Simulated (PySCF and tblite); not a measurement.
Computed ¹H and ¹³C shifts (ppm) of 4 molecules with 5 carbons each, averaged over conformers at 298.15 K: GIAO wB97X-D/pcSseg-1 (IEF-PCM, chloroform) on PBE0-D3(BJ)/def2-SVP geometries, unscaled, against TMS (¹H), TMS (¹³C) at the same level; H on other atoms than carbon is left out (PySCF, tblite).

P. ¹H: 6.02 (2H), 2.28 (4H), 1.74 (2H) ¹³C: 141.8 (2C), 35.2 (2C), 26.1 (1C)
Q. ¹H: 5.54 (1H), 4.35 (1H), 4.12 (1H), 3.62 (1H), 1.41 (3H) ¹³C: 125.8 (1C), 93.0 (1C), 74.6 (1C), 73.5 (1C), 21.2 (1C)
R. ¹H: 3.16 (2H), 2.78 (3H), 2.07 (2H), 1.81 (2H) ¹³C: 180.1 (1C), 49.9 (1C), 33.2 (1C), 29.3 (1C), 21.3 (1C)
S. ¹H: 1.18 (4H), 1.07 (2H), 0.96 (6H) ¹³C: 36.1 (1C), 25.1 (2C), 16.1 (2C)

The molecules:
1. C₅H₇NO₂, SMILES C[C@@H]1CO[C@H](C#N)O1
2. C5H8, SMILES C1=CCCC1
3. N‐methylpyrrolidin‐2‐one, C₅H₉NO, SMILES CN1CCCC1=O
4. n-pentane, C₅H₁₂, SMILES CCCCC

(1) Which spectrum belongs to which molecule?

Unscaled shifts at such levels can be off by 15 ppm or more for ¹³C and 0.8 ppm for ¹H.

For scale, the study of C[C@@H]1CO[C@H](C#N)O1 took 3.4 min on 1 thread of Intel Xeon @ 2.50GHz, on a host shared with other jobs (rough), launched as `OMP_NUM_THREADS=1 python ens_run.py task.json out`.

## Answers

(1) P is 2; Q is 1; R is 3; S is 4.

Assigned:
1. [CH3:1][C@@H:2]1[CH2:3][O:4][C@H:5]([C:6]#[N:7])[O:8]1: ¹³C: 125.8 (C6), 93.0 (C5), 74.6 (C2), 73.5 (C3), 21.2 (C1) ppm.
2. [CH:1]1=[CH:2][CH2:3][CH2:4][CH2:5]1: ¹³C: 141.8 (C1/C2), 35.2 (C3/C5), 26.1 (C4) ppm.
3. [CH3:1][N:2]1[CH2:3][CH2:4][CH2:5][C:6]1=[O:7]: ¹³C: 180.1 (C6), 49.9 (C3), 33.2 (C5), 29.3 (C1), 21.3 (C4) ppm.
4. [CH3:1][CH2:2][CH2:3][CH2:4][CH3:5]: ¹³C: 36.1 (C3), 25.1 (C2/C4), 16.1 (C1/C5) ppm.
